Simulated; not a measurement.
`N#CC(F)Br` + H₂ → `FCBr` + `C#N`  (hydrogenolysis of a C–C bond)

Computed with an electronic-structure code on PBE0-D4/def2-TZVP structures; ΔE is electronic, products minus reactants. CCSD(T)/CBS is the MP2 limit (def2-TZVPP, def2-QZVPP) plus CCSD(T) − MP2 in def2-TZVPP, frozen cores. This one scheme is used for every species. DFT in def2-TZVPP. For Br outer-core shells are correlated without core-valence functions, which leaves a few kJ/mol of doubt a bond. Scalar relativity is left out up to krypton.

`N#CC(F)Br`:

```xyz
6

N     1.682   -1.001   -0.966
C     0.795   -0.513   -0.424
C    -0.351    0.071    0.259
F    -0.062    0.297    1.558
Br   -0.843    1.729   -0.615
H    -1.221   -0.582    0.187
```

H₂:

Cartesian coordinates in Å:
```
H 0.062 0.278 -0.241
H -0.062 -0.278 0.241
```

`FCBr`:

Z-matrix (Å, degrees):
```
C
F 1 1.352
Br 1 1.935 2 110.7
H 1 1.088 2 109.8 3 117.8
H 1 1.088 2 109.8 3 -117.8
```

`C#N`:

```xyz
3

C    -0.010   -0.023   -0.005
N     0.447    1.007    0.202
H    -0.437   -0.984   -0.197
```

```
             level  ΔE (kJ/mol)  difference from CCSD(T)/CBS
            PBE-D4        -53.2                         14.4
         r2SCAN-D4        -58.1                          9.5
           ωB97X-V        -65.8                          1.8
           ωB97M-V        -65.6                          2.0
              BLYP        -65.7                          1.9
       HF/def2-SVP        -88.6                        -21.0
     CCSD/def2-SVP        -67.4                          0.2
     HF/def2-TZVPP        -91.2                        -23.6
CCSD(T)/def2-TZVPP        -65.9                          1.7
    CCSD/CBS(def2)        -73.3                         -5.7
       CCSD(T)/CBS        -67.6                            0
```

Largest T1 diagnostic among the species: 0.014.

From r2SCAN to r2SCAN0 (25 % exact exchange), in def2-TZVPP and without D4, ΔE moves by −6.5 kJ/mol. At CCSD(T), def2-SVP lies +5.5 kJ/mol from the extrapolated value and def2-TZVPP +1.7 kJ/mol. Leaving LDA and LC-ωPBE aside and taking each functional with its dispersion term where it has one, the values, not all of them listed here, spread over 21.6 kJ/mol, from BHLYP-D4 to revPBE-D4. LDA lies +9.7 kJ/mol from PBE without D4.

CCSD(T)/CBS has its own doubt, a few kJ/mol and more with outer-core shells, so smaller differences from it don't rank the levels.

Wall-clock times of runs on species here (2 to 6 atoms): revPBE-D4/def2-TZVPP single point (4 runs), 0.1 to 2.4 s each; PBE0-D4/def2-TZVPP single point (4 runs), 0.05 to 3.7 s each; wB97X-V/def2-TZVPP single point (4 runs), 0.15 to 11 s each; CCSD(T)/def2-QZVPP single point (2 runs), 0.15 to 3.6 s each; LC-wPBE/def2-TZVPP single point, 3.2 s; MP2/def2-QZVPP single point (2 runs), 5.5 to 23 s each. They ran on 2 threads of Arm Neoverse V1 (where recorded). Some hosts were shared, so the times are rough. The program was a development build.
